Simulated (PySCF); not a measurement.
## A single-point calculation

[Ra(OH)]+ (singlet). PySCF 2.14.0, RKS PBE0, Ra CRENBL with ECP78, O def2-SVP, H def2-SVP; non-relativistic Hamiltonian with scalar-relativistic core potentials where named; density fitting; no spin-orbit coupling. Purpose: singlet excitations, Tamm-Dancoff PBE0.

```python
mol = gto.M(atom='''
Ra    -0.04100     0.00000    -0.03605
O      0.15151     0.00000     2.21160
H      0.23513     0.00000     3.17136''',
    basis={'Ra': 'CRENBL', 'O': 'def2-SVP', 'H': 'def2-SVP'},
    ecp={'Ra': 'CRENBL'},
    charge=1, spin=0)
mf = dft.RKS(mol, xc='PBE0')
mf.grids.atom_grid = (50, 194)
mf = mf.density_fit()  # fitting sets: Ra AutoAux, O def2-universal-JKFIT, H def2-universal-JKFIT
mf.conv_tol = 1e-08; mf.max_cycle = 55
mf.kernel(dm0)  # dm0: converged density of the relaxed state
td = mf.TDA(); td.nstates = 8; td.kernel()
```

Run from Python with OMP_NUM_THREADS=2; the lines above give its settings. Where DIIS fails, smearing, a level shift and second-order steps follow.
It took 3 s on 2 threads of Arm Neoverse V1, on a shared host, from an already converged density.

**Question.** Where do the frontier levels lie, over both spins?

**Answer.** HOMO -11.32 eV, LUMO -5.88 eV. 

**Question.** What are the Mulliken charges and spins?

**Answer.** 
```csv
atom,charge (e),spin (e)
Ra1,1.463,0.000
O2,-0.668,0.000
H3,0.204,0.000
```

**Question.** Which singlet excitations follow (Tamm-Dancoff, 8 states)?

**Answer.** 
```tsv
state	eV	oscillator strength
1	4.31	0.0057
2	4.31	0.0057
3	5.66	0.0000
4	5.66	0.0000
5	5.73	0.0042
6	5.73	0.0042
7	6.22	0.0000
8	6.25	0.0000
```
Functionals without range separation put charge-transfer states too low; the basis has no diffuse functions.

The geometry was relaxed with B3LYP (Ra CRENBL with ECP78, O def2-SVP, H def2-SVP).
